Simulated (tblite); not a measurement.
Species: C₄H₂Cl₂P₂.
SMILES with atom numbers: `[Cl:1][c:2]1[cH:3][cH:4][p:5][c:6]([Cl:7])[p:8]1` (hydrogens: H9 on C3; H10 on C4)

The geometry is computed with GFN2-xTB (gas phase).

Q: What internal coordinates does the optimisation give?

A: 
| bond | length (bohr) |
| --- | --- |
| Cl1–C2 | 3.282 |
| C2–C3 | 2.612 |
| C3–C4 | 2.607 |
| C4–P5 | 3.279 |
| P5–C6 | 3.291 |
| C6–Cl7 | 3.293 |
| C6–P8 | 3.289 |
| C2–P8 | 3.298 |
| C3–H9 | 2.047 |
| C4–H10 | 2.047 |

A selection of angles:
| angle | degrees |
| --- | --- |
| Cl1–C2–C3 | 117.3 |
| Cl1–C2–P8 | 112.9 |
| C3–C2–P8 | 129.8 |
| C2–C3–C4 | 125.7 |
| C3–C4–P5 | 129.2 |
| C4–P5–C6 | 101.2 |
| P5–C6–Cl7 | 113.7 |
| P5–C6–P8 | 133.8 |
| Cl7–C6–P8 | 112.6 |
| C2–P8–C6 | 100.3 |

The 6-membered ring C2–C3–C4–P5–C6–P8 has internal angles of 100.3° to 133.8° (sum 720°, against 720° for a flat polygon); it is planar, 0.00 Å rms from its mean plane, widest ring torsion 0°. P5 (phosphorus bonded to 2 C) is bent (angle 101.2°). The 8 heavy atoms lie in one plane (0.000 Å rms).

Point group: Cs (every atom within 0.08 Å of its image). Its GFN2-xTB frequencies are all real (lowest 87 cm⁻¹).

Wall times with 10 atoms in the input: GFN2-xTB geometry optimisation, 0.34 s; GFN2-xTB harmonic vibrations run, 0.36 s. They ran on one thread of Arm Neoverse V2. Each time covers all that its run computed. The hosts were shared with other jobs.
